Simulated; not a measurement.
Consider the formal exchange of groups at a Y–F bond: `[NH2][Y]([F])[F]` + CH₄ → `[CH3][Y]([NH2])[F]` + H–F.

Isolated molecules relaxed with PBE0-D4/def2-TZVP; ΔE leaves out vibrations. CCSD(T)/CBS is the MP2 limit (def2-TZVPP, def2-QZVPP) plus CCSD(T) − MP2 in def2-TZVPP, frozen cores. This one scheme is used for every species. Functionals use def2-TZVPP. HSE06 is defined as in plane-wave codes. def2 core potentials past Kr. For Y outer-core shells are correlated without core-valence functions, which leaves a few kJ/mol of doubt a bond. Each species was taken in one conformer, which may not be the lowest.

```
         level  ΔE (kJ/mol)  difference from CCSD(T)/CBS
   LDA (SPW92)        257.6                          0.6
      HSE06-D4        258.0                          1.0
       ωB97X-V        268.7                         11.7
       ωB97M-V        262.9                          5.9
        B2PLYP        269.2                         12.2
        revPBE        264.2                          7.2
          PBE0        260.2                          3.2
       r2SCAN0        264.7                          7.7
     CAM-B3LYP        275.9                         18.9
CCSD/CBS(def2)        258.2                          1.2
   CCSD(T)/CBS        257.0                            0
```

Largest T1 diagnostic among the species: 0.014.

In def2-TZVPP, CCSD(T) changes the Hartree–Fock value by −18.4 kJ/mol (the triples alone add −1.3 kJ/mol) and MP2 changes it by −15.6 kJ/mol. At CCSD(T), def2-SVP lies +35.0 kJ/mol from the extrapolated value and def2-TZVPP −4.2 kJ/mol.

CCSD(T)/CBS has its own doubt, a few kJ/mol and more with outer-core shells, so smaller differences from it don't rank the levels.

Wall times of runs on species here (2 to 9 atoms): PBE0-D4/def2-TZVPP single point (4 runs), 0.15 to 2.1 s each; wB97X-V/def2-TZVPP single point (4 runs), 0.4 to 7.5 s each; PBE0-D4/def2-TZVP relaxation (4 runs), 0.76 to 45 s each; CCSD(T)/def2-TZVPP single point (4 runs), 0.25 s to 1.8 min each. They ran on 2 to 4 threads of Arm Neoverse V1 (where recorded). Some hosts were shared with other jobs. The program was a development build.
